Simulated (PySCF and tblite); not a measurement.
Results of a calculation; reference values are marked as such.
C₈H₁₂, numbered as in [CH2:1]=[CH:2]/[CH:3]=[C:4](\[CH3:5])[CH:6]1[CH2:7][CH2:8]1.

Search: ETKDG and KDG, MMFF94s, GFN2-xTB, 90 starts; geometries at GFN2-xTB. Free energies are CAM-B3LYP-D3(BJ)/pcSseg-1 (IEF-PCM, cyclohexane) single points with GFN2-xTB rigid-rotor and vibrational terms (modes under about 100 cm⁻¹ blended into free rotors). Symmetry numbers and mirror images are counted. Conformers within 2.5 kcal/mol (GFN2-xTB free energy) were kept, 6 at most. GIAO shieldings: CAM-B3LYP/pcSseg-1 (IEF-PCM, cyclohexane). Shifts are against TMS (¹H), TMS (¹³C) at the same level; of two unlike H on one atom, a is the less shielded. Programs: PySCF with density fitting and tblite.

Question: What shifts does this protocol give at 298.15 K under fast conformational exchange?

Answer: ¹H: 6.83 (H2, 1H), 5.86 (H3, 1H), 5.33 (H1a, 1H), 5.28 (H1b, 1H), 2.08 (H5, 3H), 1.38 (H6, 1H), 0.67 (H7a/H8a, 2H), 0.44 (H7b/H8b, 2H) ppm. ¹³C: 154.9 (C4), 145.1 (C2), 133.1 (C3), 123.5 (C1), 23.0 (C6), 20.6 (C5), 8.0 (C7/C8) ppm.

Question: How do the conformers differ?

Answer: Torsions listed: C1–C2–C3–C4, C5–C4–C6–C7. Of a mirror pair one member is shown.
```
conformer        shape  weight %
        1   179°, 156°      83.8
        2  180°, -145°      16.2
```

```
 signal      1      2  average
    H1a   5.34   5.24     5.33
    H1b   5.29   5.18     5.28
     H2   6.80   6.96     6.83
     H3   5.96   5.37     5.86
     H5   2.08   2.11     2.08
     H6   1.46   0.97     1.38
H7a/H8a   0.63   0.89     0.67
H7b/H8b   0.42   0.54     0.44
     C1  123.9  121.7    123.5
     C2  145.1  144.8    145.1
     C3  134.3  126.7    133.1
     C4  154.2  158.3    154.9
     C5   20.2   22.2     20.6
     C6   24.0   17.6     23.0
  C7/C8    6.8   14.2      8.0
```

Shifts are unscaled: against experiment ¹³C can be off by 15 ppm or more and ¹H by 0.8 ppm.

Timing: the calculation behind this (20 atoms in its input) took 94 s on one thread of Intel Xeon Platinum 8488C. The host was shared with other jobs, which can slow a run.
